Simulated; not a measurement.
C9H7NO2Ru⁻, that is Ru(C5H4Me)(CO)2(CN) with one electron more. The state is a doublet with charge -1. Geometry r2SCAN-D4/def2-SVP, that of the neutral singlet.

| atom | x (Å) | y (Å) | z (Å) |
| --- | --- | --- | --- |
| Ru1 | -0.984 | -0.098 | 0.167 |
| C2 | 1.245 | 0.000 | -0.247 |
| C3 | 2.316 | -0.523 | 0.654 |
| C4 | 0.599 | -0.693 | -1.331 |
| C5 | -0.310 | 0.194 | -1.981 |
| C6 | -0.227 | 1.464 | -1.308 |
| C7 | 0.721 | 1.343 | -0.257 |
| H8 | 2.227 | -0.086 | 1.659 |
| H9 | 3.314 | -0.269 | 0.256 |
| H10 | 2.258 | -1.616 | 0.748 |
| H11 | 0.777 | -1.734 | -1.605 |
| H12 | -0.930 | -0.037 | -2.847 |
| H13 | -0.793 | 2.361 | -1.558 |
| H14 | 0.980 | 2.121 | 0.461 |
| C15 | -1.347 | -1.827 | 0.750 |
| O16 | -1.534 | -2.914 | 1.082 |
| C17 | -2.805 | 0.320 | 0.107 |
| O18 | -3.919 | 0.599 | 0.032 |
| C19 | -0.879 | 0.501 | 2.064 |
| N20 | -0.709 | 0.894 | 3.155 |

In the def2 sets Ru takes a core potential; there is no spin–orbit coupling. At PBE-D4/def2-TZVP, r2SCAN-D4/def2-TZVP, PBE0-D4/def2-TZVP the highest occupied level of the charge -1 doublet lies above zero (up to 2.23 eV). Energy differences put its binding near zero (0.09 eV; vertical, to the charge 0 singlet, at PBE-D4/def2-TZVP), which leaves it undecided.

(1) Estimate the α-spin orbital energies around the gap (eV) with PBE-D4/def2-TZVP, r2SCAN-D4/def2-TZVP, PBE0-D4/def2-TZVP.

Results:

(1) 
```tsv
orbital	PBE-D4/def2-TZVP	r2SCAN-D4/def2-TZVP	PBE0-D4/def2-TZVP
HOMO−5	-3.25	-3.47	-4.47
HOMO−4	-3.01	-3.21	-4.20
HOMO−3	-2.18	-2.34	-3.28
HOMO−2	-1.69	-1.85	-2.78
HOMO−1	-1.51	-1.66	-2.61
HOMO	2.23	2.21	1.51
LUMO	2.42	2.60	3.38
LUMO+1	3.01	3.28	3.86
LUMO+2	3.09	3.33	4.04
LUMO+3	3.15	3.42	4.12
LUMO+4	3.48	3.70	4.31
LUMO+5	3.53	4.01	4.35
β HOMO	-1.40	-1.51	-2.43
β LUMO	2.53	2.79	3.54
```

Wall-clock times with 20 atoms in the input: PBE-D4/def2-TZVP single point, 35 s; r2SCAN-D4/def2-TZVP single point, 71 s; PBE0-D4/def2-TZVP single point, 1.8 min. They ran on 4 threads of Arm Neoverse V2. Launch command: `dft run in.yaml --threads 4 --pin off --events-out ev --progress --plain --max-ram 6963MiB`. Each time covers all that its run computed. The hosts were shared, so the times are rough. The program was a development build.
